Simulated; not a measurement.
Values are calculated unless marked as measured or tabulated.
Cn, configuration [Hg] 5f14 6p5 6d10 7s2 7d1 (a chosen configuration; the ground configuration is not known).

Code: a radial shooting solver on a logarithmic mesh with Libxc functionals. Model: scalar-relativistic Kohn-Sham, OLYP, spin-polarised, spherical densities, point nucleus; open shells are filled with parallel spins first (spin-orbit coupling, left out, can overturn this in heavy ions).

Energy parts (hartree):
part                        energy
total                  -47081.4243
kinetic                 63586.1566
electron-nucleus      -126668.6748
Hartree                 16699.7811
exchange-correlation     -698.6872

Orbitals (lengths in bohr, moments of r in powers of bohr; <r^-3> diverges for s and p1/2; r(max) is where P^2 peaks):
orbital,occ.,eigenvalue (hartree),<r^-3>,<r^2>,r(max)
1s up,1,-7121.494,-,0.0001383,0.005188
1s down,1,-7121.491,-,0.0001383,0.005188
2s up,1,-1451.169,-,0.002015,0.03401
2s down,1,-1451.167,-,0.002015,0.03401
2p up,3,-1080.524,116500,0.002131,0.03185
2p down,3,-1080.520,116500,0.002131,0.03185
3s up,1,-388.7936,-,0.01317,0.09875
3s down,1,-388.7913,-,0.01317,0.09875
3p up,3,-290.1569,30680,0.01601,0.1080
3p down,3,-290.1546,30680,0.01601,0.1080
3d up,5,-232.2915,2682,0.01368,0.08949
3d down,5,-232.2893,2682,0.01368,0.08949
4s up,1,-111.1382,-,0.05889,0.2192
4s down,1,-111.1351,-,0.05889,0.2192
4p up,3,-79.31849,8910,0.07541,0.2468
4p down,3,-79.31527,8910,0.07541,0.2468
4d up,5,-57.30208,734.7,0.08135,0.2495
4d down,5,-57.29864,734.7,0.08135,0.2495
4f up,7,-36.84909,172.5,0.07351,0.2101
4f down,7,-36.84581,172.5,0.07350,0.2101
5s up,1,-28.99259,-,0.2272,0.4368
5s down,1,-28.98626,-,0.2272,0.4368
5p up,3,-18.42864,2548,0.3085,0.5031
5p down,3,-18.42305,2547,0.3084,0.5032
5d up,5,-10.41610,185.3,0.3962,0.5534
5d down,5,-10.40878,185.4,0.3957,0.5534
6s up,1,-5.46484,-,0.9406,0.8658
6s down,1,-5.43557,-,0.9394,0.8648
5f up,7,-3.08601,31.59,0.5807,0.6120
5f down,7,-3.07221,31.70,0.5788,0.6117
6p up,3,-2.62478,514.5,1.493,1.056
6p down,2,-2.59141,513.6,1.499,1.056
6d up,5,-0.60647,22.26,3.084,1.362
6d down,5,-0.58693,21.68,3.154,1.369
7s up,1,-0.58080,-,5.762,1.972
7s down,1,-0.57846,-,5.845,1.980
7d up,1,-0.02484,0.1322,116.4,9.334

The highest occupied level is 7d up at -0.676 eV. Summed over all electrons, <r^2> = 185.6 bohr^2, which gives a Langevin (diamagnetic) susceptibility term of -147 x 10^-6 cm^3/mol. The density falls to 0.001 e/bohr^3 at r = 4.05 bohr. Spin moment in Bohr magnetons: 2.

Timing: the run behind this needed 0.91 s of wall time on one thread (processor not recorded).
